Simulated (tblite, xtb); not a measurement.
CHCl$_{2}$, charge +1, singlet, at a GFN2-xTB geometry (a state made from the parent by changing its charge). Base run: GFN1-xTB (xtb).

xtb was given this input:
```
$ xtb mol.xyz --gfn 1 --chrg 1 --json

# file mol.xyz
4

Cl    -1.43456791    -0.16093157     0.09373424
C     -0.00371630     0.60436866    -0.03275166
Cl     1.43649532    -0.15251592    -0.07674804
H     -0.01046814     1.70239539    -0.09225541
```

Programs used: tblite, xtb; a row that names a program was run with it.

The base run was repeated with changes; each row names its change, and settings that it needs were set with it.

```tsv
change	ΔE vs base (mEh)	HOMO-LUMO gap (eV)	G_solv (kcal/mol)	SCF cycles
base	0.000	2.75	-	8
alpb = methanol	-86.111	2.76	-54.24	7
program = tblite; method = gfn1	0.000	-	-	-
program = tblite; method = gfn1; option = (--etemp, 2000)	-0.011	-	-	-
acc = 0.0001	0.000	2.75	-	11
gbsa = toluene	-80.822	2.78	-50.89	7
acc = 0.1	0.000	2.75	-	8
program = tblite; method = gfn1; option = (--alpb, water)	-81.175	-	-	-
acc = 1000	0.000	2.75	-	6
```

ALPB and GBSA are two models with their own fitted parameters for each solvent, which aren't always the measured dielectric constant.
